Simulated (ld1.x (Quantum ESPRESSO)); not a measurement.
**Plane-wave convergence, PAW potential for Cu**

Cu, PAW, made with ld1.x (Quantum ESPRESSO) 7.5 (PBEsol, scalar-relativistic). Core [Ar], reference 3d8 4s0 4p0 (charge +3). Waves: 4s (bound, empty): rcut 1.45, rcutus 1.60 bohr; 4s channel at 2.35 Ry: rcut 1.45, rcutus 1.60 bohr; 4p (bound, empty): rcut 1.75, rcutus 2.05 bohr; 4p channel at 1 Ry: rcut 1.75, rcutus 2.05 bohr; 3d (bound): rcut 1.20, rcutus 1.65 bohr; 3d channel at -3 Ry: rcut 1.20, rcutus 1.65 bohr. Local part: all-electron potential smoothed inside 1.45 bohr (lloc = -1). Core correction: a·sin(br)/r model core, default radius (core density twice the valence density). Augmentation charge: PSQ, radius 1.05 bohr.

The pseudo-atom Hamiltonian at the reference potential is diagonalised in spherical Bessel functions j_l(qr) that vanish at 20 bohr, with q² up to the cutoff. All-electron valence levels (Ry): 4s -2.5174, 4p -1.8945, 3d -3.5927.

**Question.** How do the lowest levels (Ry) of each channel move with the cutoff, and are there ghosts?

**Answer.**

```tsv
cutoff (Ry)	s #1	s #2	s #3	p #1	p #2	d #1	d #2	f #1	Σ f·Δε (mRy)
8	-2.5208	-1.0725	-0.6065	-1.8943	-0.8405	-2.2910	-0.8411	-0.6116	10413.1
12	-2.5231	-1.6961	-1.0257	-1.8943	-0.8406	-2.9945	-0.9330	-0.6132	4785.8
15	-2.5448	-2.4662	-1.0357	-1.8943	-0.8407	-3.2229	-0.9616	-0.6137	2958.2
21	-3.7305	-2.5166	-1.0369	-1.8944	-0.8407	-3.5041	-1.0077	-0.6140	709.0
25	-3.9657	-2.5167	-1.0370	-1.8945	-0.8407	-3.5479	-1.0209	-0.6141	358.4
35	-4.2245	-2.5173	-1.0373	-1.8945	-0.8407	-3.5899	-1.0544	-0.6142	22.2
45	-4.2491	-2.5173	-1.0373	-1.8945	-0.8407	-3.5921	-1.0745	-0.6142	4.9
50	-4.2502	-2.5173	-1.0373	-1.8945	-0.8407	-3.5922	-1.0796	-0.6142	4.0
60	-4.2504	-2.5174	-1.0373	-1.8945	-0.8407	-3.5925	-1.0809	-0.6142	1.3
70	-4.2505	-2.5174	-1.0373	-1.8945	-0.8407	-3.5926	-1.0809	-0.6142	0.6
90	-4.2509	-2.5174	-1.0373	-1.8945	-0.8407	-3.5926	-1.0811	-0.6142	0.3
400	-4.2511	-2.5174	-1.0373	-1.8945	-0.8407	-3.5927	-1.0812	-0.6142	0.0
```

Result: ghost state, extra bound levels that the all-electron valence spectrum of the same l lacks: s at -57.8 eV (a true bound ghost makes a file unfit for plane-wave use); 10 mRy is reached at 40 Ry and 1 mRy at 70 Ry.

Test run stopped at test 1 of 7 (negative rho).

The run behind this took 1.1 s on one thread (processor not recorded).
